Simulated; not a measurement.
Results of a calculation; reference values are marked as such.
Species: Os I. Configuration: [Xe] 4f14 5d5 6s2 6p1 (not the ground configuration). Level of theory: Dirac Kohn-Sham, BP86, spin-unpolarised, spherical densities, point nucleus; open shells fill j = l - 1/2 first (a radial shooting solver on a logarithmic mesh with Libxc functionals).

Unscreened Slater integrals over Kohn-Sham orbitals (hartree). Large and small components are both included. Empty in this configuration: 6p3/2.

| integral | value |
|---|---|
| F0(6p1/2,6p1/2) | 0.23884 |
| F0(6p1/2,6s1/2) | 0.26928 |
| G1(6p1/2,6s1/2) | 0.16706 |
| F0(6p1/2,5d5/2) | 0.29714 |
| G3(6p1/2,5d5/2) | 0.043603 |
| F0(6p1/2,5d3/2) | 0.29870 |
| G1(6p1/2,5d3/2) | 0.054229 |
| F0(6p1/2,6p3/2) | 0.22414 |
| G2(6p1/2,6p3/2) | 0.11478 |
| F0(6s1/2,6s1/2) | 0.31765 |
| F0(6s1/2,5d5/2) | 0.37268 |
| G2(6s1/2,5d5/2) | 0.10074 |
| F0(6s1/2,5d3/2) | 0.37586 |
| G2(6s1/2,5d3/2) | 0.093582 |
| F0(6s1/2,6p3/2) | 0.24791 |
| G1(6s1/2,6p3/2) | 0.13402 |
| F0(5d5/2,5d5/2) | 0.51531 |
| F2(5d5/2,5d5/2) | 0.26208 |
| F4(5d5/2,5d5/2) | 0.17149 |
| F0(5d5/2,5d3/2) | 0.52517 |
| F2(5d5/2,5d3/2) | 0.26731 |
| G2(5d5/2,5d3/2) | 0.26699 |
| G4(5d5/2,5d3/2) | 0.17490 |
| F0(5d5/2,6p3/2) | 0.26793 |
| F2(5d5/2,6p3/2) | 0.078463 |
| G1(5d5/2,6p3/2) | 0.040032 |
| G3(5d5/2,6p3/2) | 0.030085 |
| F0(5d3/2,5d3/2) | 0.53564 |
| F2(5d3/2,5d3/2) | 0.27333 |
| F0(5d3/2,6p3/2) | 0.26907 |
| F2(5d3/2,6p3/2) | 0.075454 |
| G1(5d3/2,6p3/2) | 0.035072 |
| G3(5d3/2,6p3/2) | 0.027085 |
| F0(6p3/2,6p3/2) | 0.21214 |
| F2(6p3/2,6p3/2) | 0.11096 |

Time and hardware: the run behind this took 0.23 s of wall time on one thread (processor not recorded).
